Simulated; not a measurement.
**Question.** Name a neutral molecule of C, O, Si and H with HOMO–LUMO gap (PBE/def2-TZVPP) between 5.60 and 5.90 eV and LUMO energy (PBE/def2-TZVPP) between -0.50 and -0.20 eV (PBE0-D4/def2-TZVP geometry).

**Answer.** `C[SiH]1CCO1` (5.76 eV, -0.39 eV); `OC1([SiH3])CC1` (5.67 eV, -0.29 eV). Other molecules can fit too; these were computed, each in one conformer that needn't be the lowest.

Wall-clock times of runs on species here: PBE0-D4/def2-TZVP relaxation (2 runs), 18 to 26 s each. They ran on 4 threads of Arm Neoverse V1 or Intel Xeon Platinum 8488C. Shared hosts; development build.
